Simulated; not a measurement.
The multiplicity was assumed; other spin states weren't computed.

B3LYP has the VWN-RPA correlation part, as in Gaussian. 

CpSc(cot) (charge 0, multiplicity 1)

These are B3LYP-D3(BJ)/def2-TZVP // r2SCAN-D4/def2-SVP in values and carry that method's errors.

```
Quantity                                                                 Value
--------------------------------------  --------------------------------------
HOMO                                                                  -5.61 eV
dipole moment                                                           0.99 D
LUMO                                                                  -0.91 eV
HOMO–LUMO gap                                                          4.70 eV
vertical ionisation energy (Delta-SCF)                                 7.27 eV
charge on the central atom (Mulliken)                                   0.88 e
total energy                                                     -1264.2376 Ha
cost                                    about 20 core-minutes (a rough figure)
```

```xyz
27

Sc     0.0001     0.0000     0.0664
C      1.2111    -0.0027     2.1813
H      2.3023    -0.0052     2.1666
C      0.3780     1.1494     2.1820
H      0.7175     2.1865     2.1678
C     -0.9752     0.7132     2.1830
H     -1.8565     1.3566     2.1696
C     -0.9784    -0.7086     2.1830
H     -1.8627    -1.3481     2.1696
C      0.3728    -1.1510     2.1820
H      0.7076    -2.1896     2.1678
C      1.8511     0.0014    -1.4303
H      2.9376     0.0022    -1.3015
C      1.3075     1.3107    -1.4300
H      2.0752     2.0793    -1.2997
C     -0.0024     1.8521    -1.4290
H     -0.0033     2.9384    -1.2987
C     -1.3118     1.3086    -1.4279
H     -2.0804     2.0763    -1.2976
C     -1.8532    -0.0014    -1.4275
H     -2.9393    -0.0023    -1.2953
C     -1.3098    -1.3107    -1.4278
H     -2.0772    -2.0795    -1.2973
C      0.0004    -1.8522    -1.4288
H      0.0012    -2.9385    -1.2983
C      1.3095    -1.3087    -1.4299
H      2.0784    -2.0762    -1.2994
```
Charge 0, spin multiplicity 1.
